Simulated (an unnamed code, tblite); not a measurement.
Cost and result up the ladder for Au(NCMe)(OH) (C₂H₄AuNO) (9 atoms). Charge 0, multiplicity 1. Geometry: PBE0-D4/def2-SVP.

```csv
atom,x (Å),y (Å),z (Å)
Au1,1.839,1.154,-0.582
N2,0.201,0.214,-0.055
C3,-0.760,-0.348,0.249
C4,-1.965,-1.052,0.629
H5,-2.782,-0.334,0.794
H6,-1.796,-1.618,1.557
H7,-2.261,-1.751,-0.167
O8,3.410,2.173,-1.089
H9,4.114,1.562,-1.336
```

The unnamed code on 2 threads of Arm Neoverse V1 on a shared host; xTB runs through tblite. Times are rough, summed over both states, and most runs start from the orbitals of an earlier one. PBE0-D4/def2-TZVP serves as the yardstick here, not as an exact answer. The other state is a triplet.

In the def2 sets Au takes a core potential; there is no spin–orbit coupling. The xTB rows come from tblite.

xTB has no spin-polarisation term.

```
                          level  functions  wall time  vertical triplet (eV)  difference from PBE0-D4/def2-TZVP (eV)
                       GFN2-xTB         29          -                   4.79                                    0.06
                       GFN1-xTB         33          -                   3.78                                   -0.94
 PBE-D4/def2-TZVP (with forces)        188       18 s                   4.47                                   -0.26
PBE0-D4/def2-TZVP (with forces)        188       31 s                   4.72                                    0.00
```
